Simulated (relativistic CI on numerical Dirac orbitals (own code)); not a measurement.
**Electric-dipole transitions in Md65+**

Computed by Dirac-Coulomb-Breit CI, KLI orbitals optimised for each configuration, QED by a radiative potential, unscaled Slater integrals (own radial code, finite nucleus).

CI space (outside the closed core [Ar] 3d10): 4s2 4p6, 4s2 4p5 4d, 4s2 4p5 4f, 4s 4p6 4d, 4s 4p6 4f, 4s2 4p5 5s, 4p6 4d 4f, 4s2 4p5 5p, 4s2 4p5 5d, 4s 4p6 5s, 4s2 4p5 5f, 4s2 4p5 5g, 4s 4p6 5p, 4p6 4f 5s, 4s 4p6 5d, 4s2 4p5 6s, 4s 4p6 5f, 4s2 4p5 6p, 4s 4p6 5g, 4s2 4p5 6d, 4s2 4p5 6f, 4p6 4d2, 4p5 4d3, 4p5 4d2 4f, 4p5 4d2 5s, 4p5 4d2 5p, 4p6 4f2, 4p5 4d 4f2, 4p5 4f3, 4p5 4f2 5s, 4p5 4f2 5p, 4p6 4d 5s, 4p5 4d 4f 5s, 4p5 4d 5s2, 4p5 4d 5s 5p. Double excitations out of closed p, d and f shells are left out; levels of such configurations are missing from the list, as are those of other unlisted configurations, and high levels can miss mixing partners. These lack a partner that the ground configuration has and come out too high: 4s2 4p5 5d, 4s2 4p5 5f, 4s2 4p5 5g, 4s2 4p5 6s, 4s2 4p5 6p.

```csv
λ vac (Å),Lower,Upper,A (s⁻¹),log gf,S velocity/length
6.0551,4s2 4p6 1S_0 [1],4s2 4p5 5d 1P°_1 [50],6.77e+13,0.05,0.98
6.4287,4s2 4p5 4d 3F°_2 [18],4s2 4p5 5f 3G_3 [258],5.39e+13,0.37,0.97
6.4412,4s2 4p5 4d 3P°_1 [3],4s2 4p5 5f 3D_2 [65],3.28e+13,0.01,0.96
6.4481,4s2 4p5 4d 3D°_2 [5],4s2 4p5 5f 3F_3 [66],4.26e+13,0.27,0.97
6.4529,4s2 4p5 4d 3F°_3 [4],4s2 4p5 5f 3G_4 [64],5.32e+13,0.48,0.97
6.7293,4s2 4p5 4d 3F°_4 [6],4s2 4p5 5f 3G_5 [68],5.89e+13,0.64,0.97
6.7300,4s2 4p5 4d 3P°_2 [20],4s2 4p5 5f 3D_3 [287],5.50e+13,0.42,0.96
6.7335,4s2 4p5 4d 1D°_2 [7],4s2 4p5 5f 1F_3 [70],4.89e+13,0.37,0.96
6.7378,4s2 4p5 4d 3F°_3 [21],4s2 4p5 5f 3G_4 [291],5.88e+13,0.56,0.97
6.7551,4s2 4p5 4d 3D°_3 [8],4s2 4p5 5f 3F_4 [73],5.20e+13,0.51,0.97
6.8733,4s2 4p5 4d 1P°_1 [9],4s2 4p5 5f 1D_2 [69],4.64e+13,0.22,0.99
7.5797,4s2 4p5 4f 3D_1 [10],4s2 4p5 5g 3F°_2 [80],8.51e+13,0.56,0.97
7.5987,4s2 4p5 4f 3D_2 [12],4s2 4p5 5g 3F°_3 [86],6.98e+13,0.63,0.98
7.6018,4s2 4p5 4f 3G_4 [11],4s2 4p5 5g 3H°_5 [83],1.01e+14,0.98,1.01
7.6049,4s2 4p5 4f 3F_3 [13],4s2 4p5 5g 3G°_4 [91],9.01e+13,0.85,1.00
7.7102,4s2 4p5 4f 3G_5 [14],4s2 4p5 5g 3H°_6 [90],1.03e+14,1.08,1.01
7.7108,4s2 4p5 4f 1F_3 [15],4s2 4p5 5g 1G°_4 [96],9.52e+13,0.88,0.98
7.7245,4s2 4p5 4f 3F_4 [16],4s2 4p5 5g 3G°_5 [98],9.71e+13,0.98,0.99
7.7313,4s2 4p5 4f 1D_2 [17],4s2 4p5 5g 1F°_3 [97],9.05e+13,0.75,0.99
7.9898,4s2 4p6 1S_0 [1],4s2 4p5 5s 1P°_1 [35],2.86e+13,-0.09,0.97
8.9840,4s2 4p5 4d 3F°_3 [4],4s2 4p5 5p 3D_2 [37],1.59e+13,-0.02,0.93
15.611,4s2 4p6 1S_0 [1],4s2 4p5 4d 3D°_1 [19],1.83e+13,0.30,0.85
17.180,4s2 4p5 4d 1D°_2 [7],4s 4p6 4d 1D_2 [25],6.84e+12,0.18,0.91
17.346,4s2 4p5 4d 3F°_3 [4],4s 4p6 4d 3D_2 [23],1.17e+13,0.42,0.97
17.351,4s2 4p5 4f 1F_3 [15],4s 4p6 4f 1F°_3 [33],6.01e+12,0.28,0.95
17.379,4s2 4p5 4d 3D°_3 [8],4s 4p6 4d 1D_2 [25],5.24e+12,0.07,0.95
17.380,4s2 4p5 4f 3G_5 [14],4s 4p6 4f 3F°_4 [32],1.06e+13,0.64,0.94
17.387,4s2 4p5 4f 3G_4 [11],4s 4p6 4f 3F°_3 [31],1.09e+13,0.54,0.94
17.399,4s2 4p5 4d 3F°_4 [6],4s 4p6 4d 3D_3 [24],1.04e+13,0.52,1.00
17.406,4s2 4p5 4d 3D°_2 [5],4s 4p6 4d 3D_2 [23],4.42e+12,0.00,0.91
17.418,4s2 4p5 4d 3P°_1 [3],4s 4p6 4d 3D_1 [22],7.56e+12,0.01,0.90
17.535,4s2 4p5 4d 3D°_2 [5],4s 4p6 4d 3D_1 [22],7.03e+12,-0.01,0.96
17.647,4s2 4p5 4f 3F_4 [16],4s 4p6 4f 3F°_4 [32],4.56e+12,0.28,0.98
17.705,4s2 4p5 4d 3D°_3 [8],4s 4p6 4d 3D_3 [24],4.60e+12,0.18,0.94
28.716,4p6 4d2 3F_2 [42],4p6 4d 4f 3G°_3 [115],5.75e+12,0.70,0.92
29.932,4p6 4d2 1G_4 [53],4p6 4d 4f 1H°_5 [154],3.47e+12,0.71,0.97
30.555,4s2 4p5 4d 3D°_2 [5],4s2 4p5 4f 3F_3 [13],1.12e+12,0.04,0.98
30.779,4s2 4p5 4d 3F°_3 [4],4s2 4p5 4f 3G_4 [11],1.36e+12,0.24,1.03
31.558,4s2 4p6 1S_0 [1],4s2 4p5 4d 1P°_1 [9],3.51e+12,0.20,0.74
32.017,4p6 4d2 3F_4 [58],4p5 4d3 3F°_4 [175],3.58e+12,0.69,0.81
34.279,4s2 4p5 5p 3D_2 [37],4s2 4p5 5d 3F°_3 [46],3.08e+12,0.58,1.03
36.699,4s2 4p5 4d 1D°_2 [7],4s2 4p5 4f 1F_3 [15],7.12e+11,0.00,0.90
36.802,4s2 4p5 4d 3F°_4 [6],4s2 4p5 4f 3G_5 [14],8.56e+11,0.28,1.04
36.972,4s2 4p5 4d 3D°_3 [8],4s2 4p5 4f 3F_4 [16],7.78e+11,0.16,0.96
38.792,4s2 4p5 5s 3P°_2 [34],4s2 4p5 5p 3D_3 [39],2.12e+12,0.53,1.03
```

Terms are leading LS components. Brackets give the number of a level in order of energy, since labels repeat. The list gives strong lines, with weight on those to low levels, among the lowest 400 of 2891 levels, so that lines to higher ones, which can be the strongest, are missing. Levels whose partners in the same complex of configurations lie outside the list can be far off, and so can their lines. Rates are taken at the computed energies, electric ones in the length gauge. A velocity-to-length ratio far from 1 marks an uncertain rate.

At this charge energies of transitions that change n are usually good to better than 1 %, and those within a shell (Δn = 0) to a few per cent.

LS names give the leading component of a level, which can be under half, so a name can repeat, a term be missing and a line seem to break the LS rules.

The calculation behind this took 2.9 s of wall time on one thread of Intel Xeon 6975P-C (Granite Rapids). The host was shared with other jobs, which can slow a run.
